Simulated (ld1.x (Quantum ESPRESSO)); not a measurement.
**Building the TM potential for Ca (PBE, fully relativistic).**

```
Element                 : Ca
Generator               : ld1.x (Quantum ESPRESSO) 7.5
Type                    : norm-conserving Troullier–Martins (Kleinman–Bylander form)
Functional              : PBE
Relativity              : fully relativistic
Frozen core             : [Ne]
Valence charge          : 10
Reference configuration : 3s2 3p6 3d0 4s1.5 4p0 (charge +0.5)
Partial waves           : 3s (bound): rc 1.55 bohr; 3p (bound): rc 1.60 bohr; 3d (bound, empty): rc 2.70 bohr
Local potential         : all-electron potential smoothed inside 1.65 bohr (lloc = -2)
Core correction         : a·sin(br)/r model core, default radius (core density twice the valence density)
```

Open shells are filled in proportion to 2j + 1 (rel_dist='average').

Occupied shells without a wave of their own: 4s. They enter only through the test configuration that unscreens the potential, and ld1.x also counts them in the model core charge.

All-electron outer shells of the reference configuration (PBE, scalar-relativistic, ld1.x):

```tsv
shell	level (eV)	outermost node (bohr)	outermost maximum (bohr)
2p	-338.05	–	0.25
3s	-50.36	0.45	0.99
3p	-31.26	0.42	1.04
4s	-6.28	1.42	3.29
3d	-4.97	–	1.26
4p	-3.58	1.61	4.07
```

(1) Does the potential have ghost states?

Answers

(1) No extra level below or beside the all-electron valence levels (s, p1/2, p3/2, d3/2, d5/2, f tested).

Its largest configuration-test error is -5125 meV (3s2 3p6 3d0 4s0 4p0), which is poor. 1 of 7 tests not solved or not reliable. Not counted: 3s1 3p6 3d0 4s2 4p0 (solver errors, printed error -15.7 eV).

ld1.x takes every shell without a wave as core, so the model core holds the 4s electrons as well and exchange and correlation see them twice. This cancels in the reference configuration, but the file is broken for other ones, and its errors say nothing about a proper core correction.

Run time: the calculation behind this took 2.5 s of wall time on one thread (processor not recorded).
